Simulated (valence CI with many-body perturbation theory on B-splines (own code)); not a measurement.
Bh⁷⁴⁺: calculated level list

Calculated by relativistic CI+MBPT: five valence electrons over a frozen Dirac-Fock core [Ar] 3d10, radial functions for each j: 11 s, 11 p, 10 d, 8 f, 5 g, 2 h, with the one-electron correlation potential Σ1, the two-electron term Σ2, the three-electron term Σ3, Breit, model QED; selected CI, second order for the rest, scaled by the run's own slope (own B-spline code, finite nucleus).

The last digits are not significant, and no measured levels were compared; by estimate large intervals hold to a few tenths of a per cent, small ones and those within an open d or f shell to about a per cent. Among the levels kept, up to 2200 cm⁻¹ of a level comes from second order outside the variational space, and about a tenth of that is noise between levels of different J, which matters for small intervals.

Levels 136 to 180 of 193, with energies above the lowest level, (4s^2 4p1/2^2 4p3/2) J=3/2. "Leading %" is the weight of the configuration and term that name the level; weights of strongly mixed levels are sums over their largest components and can fall short. In the jj column 3d3/2^4 stands for four electrons in 3d with j = 3/2.

```csv
No.,Configuration,Term,J,E (eV),Leading %,g,Leading jj
136,4p5,2P°,3/2,1863.6,76,1.305,4p1/2^2 4p3/2^3 (76 %)
137,4s2 4p 4d 4f,4H,9/2,1865.5,32,0.971,4s^2 4p1/2 4d5/2 4f5/2 (98 %)
138,4s2 4p 4d 4f,4G,7/2,1866.3,28,0.981,4s^2 4p1/2 4d5/2 4f5/2 (98 %)
139,4s2 4p 4d 4f,4F,5/2,1868.0,31,0.946,4s^2 4p1/2 4d5/2 4f5/2 (97 %)
140,4s2 4p 4d 4f,4D,3/2,1871.9,30,0.918,4s^2 4p1/2 4d5/2 4f5/2 (96 %)
141,4s2 4p2 4d,2D,5/2,1874.0,54,1.164,4s^2 4p3/2^2 4d5/2 (74 %)
142,4s2 4p 4d 4f,4D,1/2,1876.1,74,0.204,4s^2 4p1/2 4d5/2 4f5/2 (99 %)
143,4s2 4p 4d 4f,2I,11/2,1876.5,38,1.003,4s^2 4p1/2 4d5/2 4f5/2 (94 %)
144,4s2 4p 4d 4f,2F,7/2,1878.5,29,1.056,4s^2 4p1/2 4d5/2 4f5/2 (93 %)
145,4s2 4p2 4d,2D,5/2,1880.3,22,1.111,4s^2 4p1/2 4d5/2 4f5/2 (66 %)
146,4s2 4p 4d 4f,2D,3/2,1881.6,12,1.108,4s^2 4p1/2 4d5/2 4f5/2 (61 %)
147,4s2 4p 4d 4f,2G,9/2,1886.1,38,1.084,4s^2 4p1/2 4d5/2 4f5/2 (90 %)
148,4s2 4p 4d 4f,4P,1/2,1890.6,38,1.616,4s^2 4p1/2 4d5/2 4f5/2 (95 %)
149,4s 4p3 4d,6D°,1/2,1891.1,48,2.196,4s 4p1/2 4p3/2^2 4d3/2 (99 %)
150,4s2 4p2 4d,2P,3/2,1891.6,28,1.159,4s^2 4p3/2^2 4d5/2 (59 %)
151,4s 4p3 4d,6D°,3/2,1891.8,34,1.289,4s 4p1/2 4p3/2^2 4d3/2 (86 %)
152,4s 4p3 4d,4F°,5/2,1893.9,36,1.203,4s 4p1/2 4p3/2^2 4d3/2 (96 %)
153,4s2 4p2 4d,2D,5/2,1895.1,45,1.189,4s^2 4p3/2^2 4d5/2 (90 %)
154,4s 4p3 4d,4G°,7/2,1901.3,19,0.903,4s 4p1/2^2 4d3/2 4f5/2 (54 %)
155,4s2 4p 4d 4f,4G,11/2,1903.6,58,1.194,4s^2 4p1/2 4d5/2 4f7/2 (99 %)
156,4s 4p3 4d,4G°,7/2,1905.5,18,0.950,4s 4p1/2 4p3/2^2 4d3/2 (52 %)
157,4s2 4p 4d 4f,4D,7/2,1906.5,36,1.215,4s^2 4p1/2 4d5/2 4f7/2 (98 %)
158,4s2 4p 4d 4f,2I,13/2,1908.3,41,1.118,4s^2 4p1/2 4d5/2 4f7/2 (100 %)
159,4s2 4p 4d 4f,2G,9/2,1909.4,35,1.102,4s^2 4p1/2 4d5/2 4f7/2 (99 %)
160,4s 4p3 4d,2G°,9/2,1909.9,17,1.034,4s 4p1/2^2 4d3/2 4f5/2 (62 %)
161,4s 4p2 4d 4f,4F°,3/2,1912.2,38,0.601,4s 4p1/2^2 4d3/2 4f5/2 (95 %)
162,4s 4p2 4d 4f,4F°,5/2,1915.3,18,1.075,4s 4p1/2^2 4d3/2 4f5/2 (91 %)
163,4s2 4p 4d 4f,2P,3/2,1918.9,29,1.283,4s^2 4p1/2 4d5/2 4f7/2 (97 %)
164,4s 4p3 4d,2G°,9/2,1919.0,30,1.080,4s 4p1/2 4p3/2^2 4d3/2 (62 %)
165,4s2 4p 4d 4f,2F,5/2,1919.9,38,1.070,4s^2 4p1/2 4d5/2 4f7/2 (98 %)
166,4s 4p3 4d,4F°,3/2,1920.6,57,0.657,4s 4p1/2 4p3/2^2 4d3/2 (94 %)
167,4s2 4p2 5p,2P°,1/2,1923.5,47,0.654,4s^2 4p1/2^2 5p1/2 (99 %)
168,4s 4p2 4d 4f,4G°,5/2,1924.8,36,0.685,4s 4p1/2^2 4d3/2 4f5/2 (92 %)
169,4s 4p3 4d,2F°,7/2,1926.8,14,1.099,4s 4p1/2^2 4d3/2 4f5/2 (52 %)
170,4s2 4p 4d 4f,4F,9/2,1927.3,37,1.170,4s^2 4p1/2 4d5/2 4f7/2 (94 %)
171,4s2 4p 4d 4f,2G,7/2,1927.4,36,1.064,4s^2 4p1/2 4d5/2 4f7/2 (99 %)
172,4s2 4p 4d 4f,2D,5/2,1927.5,33,1.205,4s^2 4p1/2 4d5/2 4f7/2 (97 %)
173,4s2 4p 4d 4f,2H,11/2,1927.6,37,1.088,4s^2 4p1/2 4d5/2 4f7/2 (97 %)
174,4s 4p3 4d,4D°,5/2,1931.0,22,1.270,4s 4p1/2 4p3/2^2 4d3/2 (91 %)
175,4s 4p3 4d,4P°,3/2,1931.8,26,1.487,4s 4p1/2 4p3/2^2 4d3/2 (64 %)
176,4s 4p3 4d,4D°,1/2,1932.5,63,0.508,4s 4p1/2 4p3/2^2 4d3/2 (91 %)
177,4s 4p3 4d,2F°,7/2,1935.4,17,1.105,4s 4p1/2 4p3/2^2 4d3/2 (52 %)
178,4s 4p3 4d,4F°,3/2,1936.7,28,0.905,4s 4p1/2 4p3/2^2 4d3/2 (81 %)
179,4s 4p2 4d 4f,4D°,1/2,1938.3,40,0.502,4s 4p1/2^2 4d3/2 4f5/2 (93 %)
180,4s2 4p 4d 4f,2D,3/2,1938.8,57,0.909,4s^2 4p1/2 4d5/2 4f7/2 (98 %)
```

Cost: the run behind this took 3.5 min of wall time on one thread of Intel Xeon 6975P-C (Granite Rapids). The host was shared with other jobs.
